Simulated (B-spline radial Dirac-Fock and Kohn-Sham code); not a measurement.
Level of theory: ΔSCF Dirac-Fock with Breit, self-energy and vacuum polarisation, finite nucleus, configuration average; an atomic code on a B-spline grid. The model has no electron correlation.

**Question.** An atom or ion in its tabulated ground configuration has these computed binding energies (the last is its least bound level). Which is it?

```tsv
level	binding energy (eV)
1s	97836.3
2s	24184.0
2p	22367.5
```

**Answer.** Pb⁷⁷⁺: Z = 82 with 5 electrons, [He] 2s2 2p1. The hydrogen-like estimate √(E/Ry) = 84.8 for the K level lies 2.8 above Z (screening lowers it, relativity raises it); the outermost level, at 22367.5 eV, points to the charge.

**Question.** Identify the element and charge state from the binding energies below (tabulated ground configuration; the least bound level is included).

```csv
level,binding energy (eV)
K,57159.5
L1,12295.3
L2,11855.8
M1,4785.3
"M2,3",4479.0
```

**Answer.** Dy⁴⁹⁺: Z = 66 with 17 electrons, [Ne] 3s2 3p5. The hydrogen-like estimate √(E/Ry) = 64.8 for the K level lies 1.2 below Z (screening lowers it, relativity raises it); the outermost level, at 4479.0 eV, points to the charge.

**Question.** An atom or ion in its tabulated ground configuration has these computed binding energies (the last is its least bound level). Which is it?

```
level  binding energy (eV)
   L1              23778.8
   L2              22950.1
   L3              18955.8
   M2               6689.6
   M4               5170.2
   N3               2302.2
 N6,7               1633.9
```

**Answer.** Np³⁷⁺: Z = 93 with 56 electrons, [Kr] 4d10 4f10.
